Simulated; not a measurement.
The dubnium ion Db+, configuration [Rn] 5f14 6d2 7s2. All-electron calculation, scalar-relativistic Kohn-Sham, BLYP, spin-unpolarised, spherical densities, point nucleus. Program: a radial shooting solver on a logarithmic mesh with Libxc functionals.

Unscreened Slater integrals over Kohn-Sham orbitals (eV). Empty in this configuration: 7p.

| integral | value |
|---|---|
| F0(6d,6d) | 10.755 |
| F2(6d,6d) | 5.5781 |
| F4(6d,6d) | 3.6638 |
| F0(6d,7s) | 9.2770 |
| G2(6d,7s) | 3.6967 |
| F0(6d,5f) | 13.718 |
| F2(6d,5f) | 3.8121 |
| F4(6d,5f) | 1.8712 |
| G1(6d,5f) | 1.6168 |
| G3(6d,5f) | 1.3030 |
| G5(6d,5f) | 1.0075 |
| F0(6d,6p) | 12.859 |
| F2(6d,6p) | 5.8658 |
| G1(6d,6p) | 6.2873 |
| G3(6d,6p) | 3.9168 |
| F0(6d,7p) | 7.0642 |
| F2(6d,7p) | 2.6746 |
| G1(6d,7p) | 1.7583 |
| G3(6d,7p) | 1.2782 |
| F0(7s,7s) | 8.4604 |
| F0(7s,5f) | 10.774 |
| G3(7s,5f) | 0.49998 |
| F0(7s,6p) | 10.316 |
| G1(7s,6p) | 1.1715 |
| F0(7s,7p) | 6.7605 |
| G1(7s,7p) | 3.4705 |
| F0(5f,5f) | 27.498 |
| F2(5f,5f) | 13.771 |
| F4(5f,5f) | 9.0634 |
| F6(5f,5f) | 6.6861 |
| F0(5f,6p) | 20.210 |
| F2(5f,6p) | 8.3896 |
| G2(5f,6p) | 4.7655 |
| G4(5f,6p) | 3.6244 |
| F0(5f,7p) | 7.6803 |
| F2(5f,7p) | 1.0157 |
| G2(5f,7p) | 0.24784 |
| G4(5f,7p) | 0.22029 |
| F0(6p,6p) | 17.392 |
| F2(6p,6p) | 9.5057 |
| F0(6p,7p) | 7.4710 |
| F2(6p,7p) | 1.6443 |
| G0(6p,7p) | 0.27378 |
| G2(6p,7p) | 0.37723 |
| F0(7p,7p) | 5.9039 |
| F2(7p,7p) | 3.2270 |

Derived for the open shells (J is the average intra-shell exchange parameter used in DFT+U). 6d: Racah B = F2/49 - 5 F4/441 = 0.07230 eV, C = 35 F4/441 = 0.2908 eV, C/B = 4.02, F4/F2 = 0.657, J = (F2 + F4)/14 = 0.6601 eV.

Run time: the calculation behind this needed 0.22 s of wall time on one thread (processor not recorded).
